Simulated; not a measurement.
Input (PBE0/def2-TZVPD):

Input:
```yaml
crystal:
  periodic: [false, false, false]
  atoms:
    - {symbol: Co, position_ang: [0.00000000, 0.00000000, 0.00000000]}
    - {symbol: F, position_ang: [-0.00000000, -0.00000000, -1.80324730]}
    - {symbol: F, position_ang: [0.00000000, 0.00000000, 1.80324730]}
basis:
  gaussian:
    orbitals: def2-TZVPD
hamiltonian:
  xc: {name: PBE0}
total_charge: -1
magnetization: {spin_polarized: true, initial_magnetization: 2}
output: {forces: true}
```

Output:

```
Functional definition: PBE0
integrals: 0.05 GiB planned
959 factors; their error is unknown
mean field: 0.61 GiB planned
mean field evaluation 1: about -43051.5548 eV, gradient 3.9e1 eV
mean field evaluation 2: about -43019.1001 eV, gradient 1.4e2 eV
mean field evaluation 4: about -43055.1086 eV, gradient 9.8e0 eV
mean field evaluation 8: about -43055.3791 eV, gradient 1.6e-1 eV
mean field evaluation 16: about -43055.5739 eV, gradient 3.9e-4 eV
mean field evaluation 32: about -43051.5548 eV, gradient 3.9e1 eV
mean field -43055.73519561 eV, -1582.2690842132 hartree, gradient 2.6e-5 eV, S^2 2.101720; 8 other end points of the search recorded, 0 dependent functions left out
the calculation of the forces begins
reference -43055.73522472 eV, -1582.2690852830 hartree; 24, 22 occupied and 104, 106 virtual orbitals, 959 factors
Total energy: -43055.73522472 eV, -1582.2690852830 hartree
Atom 0 at     0.000000     0.000000     0.000000 Å, force     0.000000    -0.000000     0.000000 eV/Å
Atom 1 at    -0.000000    -0.000000    -1.803247 Å, force    -0.000001     0.000002     0.042780 eV/Å
Atom 2 at     0.000000     0.000000     1.803247 Å, force     0.000001    -0.000002    -0.042780 eV/Å
Dipole moment:    -0.000000    -0.000000     0.000000 e Å
```

The spin state was set by rule; other spins were not relaxed.

The determinant is spin-contaminated: <S^2> is 2.10 against 2.00 for a pure state.
